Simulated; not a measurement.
`[CH3][Al]([CH3])[GaH2]` + `C1[CH2][GeH2][CH2]1` → `[CH3][AlH][CH3]` + `[GaH2][CH]1C[CH2][GeH2]1`  (redistribution)

Gas-phase electronic energies from the program, PBE0-D4/def2-TZVP geometries. CBS: MP2 limit from def2 TZ/QZ plus the TZ coupled-cluster correction, frozen cores. DFT in def2-TZVPP. B3LYP here is the variant with VWN-RPA as its local correlation; programs differ in this. For Ga, Ge outer-core shells are correlated without core-valence functions, which leaves a few kJ/mol of doubt a bond. Scalar relativity is left out up to krypton.

| level | ΔE (kJ/mol) | difference from CCSD(T)/CBS |
| --- | --- | --- |
| PBE-D4 | 29.9 | 14.0 |
| r2SCAN-D4 | 24.1 | 8.2 |
| PBE0-D4 | 28.5 | 12.6 |
| B3LYP-D4 | 23.8 | 7.9 |
| ωB97X-V | 20.8 | 4.9 |
| ωB97M-V | 19.3 | 3.4 |
| B2PLYP | 22.8 | 6.9 |
| PBE | 35.0 | 19.1 |
| r2SCAN | 25.2 | 9.3 |
| PBE0 | 32.7 | 16.8 |
| B3LYP | 32.0 | 16.1 |
| HF/def2-TZVPP | 29.5 | 13.6 |
| MP2/def2-TZVPP | 7.3 | -8.6 |
| SCS-MP2/def2-TZVPP | 11.8 | -4.1 |
| CCSD/def2-TZVPP | 20.5 | 4.6 |
| CCSD(T)/def2-TZVPP | 17.9 | 2.0 |
| HF/def2-QZVPP | 29.3 | 13.4 |
| MP2/def2-QZVPP | 6.0 | -9.9 |
| SCS-MP2/def2-QZVPP | 10.8 | -5.1 |
| HF/CBS(def2) | 29.3 | 13.4 |
| MP2/CBS(def2) | 5.2 | -10.7 |
| CCSD/CBS(def2) | 18.4 | 2.5 |
| CCSD(T)/CBS | 15.9 | 0 |

Largest T1 diagnostic among the species: 0.012.

The D4 term adds −8.3 kJ/mol with B3LYP and −4.3 kJ/mol with PBE0; it sums over pairs of atoms, weighted by their polarisabilities, and B3LYP, whose exchange is more repulsive, gets the larger term. In def2-TZVPP, CCSD(T) changes the Hartree–Fock value by −11.6 kJ/mol (the triples alone add −2.6 kJ/mol) and MP2 changes it by −22.2 kJ/mol.

CCSD(T)/CBS has its own doubt, a few kJ/mol and more with outer-core shells, so smaller differences from it don't rank the levels.

Wall times of runs on species here (10 to 14 atoms): PBE-D4/def2-TZVPP single point (4 runs), 2.5 to 3.1 s each on 2 to 4 threads, plus one NVIDIA H100 GPU for one of the runs; CCSD(T)/def2-TZVPP single point (4 runs), 4.5 s to 3.6 min each on 2 to 4 threads, plus one NVIDIA H100 GPU for one of the runs. They ran on various AMD EPYC and Arm Neoverse processors (where recorded). Some hosts and some GPUs were shared, so the times are rough. The program was a development build.
